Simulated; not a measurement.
Po29+, 55 electrons, occupied as [Kr] 4d10 4f9 (the NIST ground configuration).

Method: scalar-relativistic Kohn-Sham, LDA (Slater exchange, VWN5 correlation), spin-unpolarised, spherical densities, finite nucleus; Fermi nuclear charge, rms radius 5.5628 fm; computed with a radial shooting solver on a logarithmic mesh with Libxc functionals.

Energy parts (hartree):
total: -21770.8364
kinetic: 24805.6295
electron-nucleus: -52573.0096
Hartree: 6350.5292
exchange-correlation: -353.9855

Orbitals (lengths in bohr, moments of r in powers of bohr):
orbital  occ.  eigenvalue (hartree)  <1/r>
1s          2             -3457.300  105.1
2s          2             -652.1532  24.71
2p          6             -561.8104  21.54
3s          2             -183.7935  9.173
3p          6             -158.0332  8.259
3d         10             -132.5541  7.736
4s          2             -66.77568  4.075
4p          6             -58.04135  3.686
4d         10             -48.30238  3.376
4f          9             -37.85410  3.090

The highest occupied level is 4f at -1030.1 eV. Summed over all electrons, <r^2> = 5.123 bohr^2, which gives a Langevin (diamagnetic) susceptibility term of -4.06 x 10^-6 cm^3/mol. The density falls to 0.001 e/bohr^3 at r = 1.20 bohr. The electron density at the nucleus is 3.468e+06 e/bohr^3 (large components only). For comparison, the ionisation energy in NIST's Atomic Spectra Database is 1060 eV (theoretical). In exact Kohn-Sham theory the highest level is minus the ionisation energy; the functional's error, spin-orbit coupling or QED terms that a run lacks, the filling of open shells and the uncertainty of a tabulated value can all part the two.

Beside tabulated values, note that spin-unpolarised runs miss the spin-polarisation part of the exchange energy of open shells, and scalar-relativistic runs lack spin-orbit coupling.

The run behind this needed 0.13 s of wall time on one thread (processor not recorded).
